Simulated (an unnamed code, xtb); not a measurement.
One start relaxed at several levels (xtb for GFN2-xTB, else the unnamed code in def2-TZVP; the unnamed code runs restricted): CH8OSi2 (intended: SMILES OC[SiH2][SiH3]), flat 2D drawing with 0.05 A of noise.

```xyz
12

O      0.3924     2.2464    -2.3171
C      0.1552     1.0657    -0.9984
Si     0.0126    -0.3097     0.1857
Si    -0.0835    -1.6229     1.5082
H     -0.3882     2.8563    -2.5199
H      1.3158     0.6621    -1.1175
H     -0.8094     1.3219    -0.9459
H      1.4544    -0.6733     0.0577
H     -1.3244     0.1114     0.4198
H      1.2421    -2.0039     1.3136
H     -1.6256    -1.1778     1.8152
H     -0.3416    -2.4761     2.5986
```
Charge 0, spin multiplicity 1.

Bonds are judged by distance (1.2 times the sum of covalent radii, 1.32 for bridging hydrogen, 1.5 where pieces are held stiffly; atoms across a flat four-ring of two O, N, S or halogen bridges, and doubly bridged s-block atoms, are not joined).

```
level         first stationary point  lowering from it (kcal/mol)  final structure  point group  C–O bonds (Å)  C–Si bonds (Å)  Si–Si bonds (Å)  lowest mode (cm⁻¹)  rough cost (core-s, shared machine)
------------  ----------------------  ---------------------------  ---------------  -----------  -------------  --------------  ---------------  ------------------  -----------------------------------
GFN2-xTB                     minimum                          0.0       same bonds           C1          1.421           1.912            2.309                  45                                    -
PBE                          minimum                          0.0       same bonds           C1          1.436           1.907            2.350                  59                                  500
B3LYP (VWN5)                 minimum                          0.0       same bonds           C1            [?]             [?]              [?]                  63                                  700
```

### Question
Estimate the withheld B3LYP (VWN5) entries.

### Answer

- B3LYP (VWN5), C–O bonds (Å): 1.432
- B3LYP (VWN5), C–Si bonds (Å): 1.902
- B3LYP (VWN5), Si–Si bonds (Å): 2.352

PBE: Another start of this set ends 0.26 kcal/mol lower at this level (same bonds; that end against this one: another conformation, O–C–Si–Si torsions 177° against 53°; C1).
